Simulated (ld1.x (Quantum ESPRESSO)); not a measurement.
## Configuration tests for Po (Z = 84) (TM)

```json
{
 "Element": "polonium (Po)",
 "Generator": "ld1.x (Quantum ESPRESSO) 7.5",
 "Type": "norm-conserving Troullier–Martins (Kleinman–Bylander form)",
 "Functional": "PBE",
 "Relativity": "scalar-relativistic",
 "Frozen core": "[Xe] 4f14 5d10",
 "Valence charge": "6",
 "Reference configuration": "6s2 6p4",
 "Partial waves": "6s (bound): rc 1.60 bohr; 6p (bound): rc 1.80 bohr",
 "Local potential": "all-electron potential smoothed inside 1.45 bohr (lloc = -1)",
 "Core correction": "none"
}
```

Energies are relative to the spin-unpolarised reference configuration 6s2 6p4; without spin polarisation the order of configurations can differ from experiment.

```
valence configuration  charge  ΔE all-electron (eV)  error AE − PS (meV)
              6s2 6p2      +2                26.204                  -36
              6s0 6p6       0                23.232                  +61
            6s2 6p3.5    +0.5                 3.686                 -2.5
              6s1 6p4      +1                21.364                  -13
              6s1 6p5       0                11.456                  +10
```

**Question.** What are ΔE and the potential's error for 6s2 6p3?

**Answer.** ΔE = 9.209 eV all-electron; the error (AE − PS) is -8.9 meV.

**Question.** What are ΔE and the potential's error for 6s2 6p1?

**Answer.** ΔE = 51.713 eV all-electron; the error (AE − PS) is -67 meV.

Levels in the configuration 6s2 6p2:

```
level  all-electron (eV)  pseudo (eV)
   6s            -33.968      -34.044
   6p            -21.156      -21.181
```

Note: ghost states, extra bound levels that the all-electron valence spectrum of the same l lacks: s at -145.5 eV, p at -39.4 eV, d at -31.7 eV. A true bound ghost makes a file unfit for plane-wave use.

The run behind this needed 1.9 s on one thread (processor not recorded).
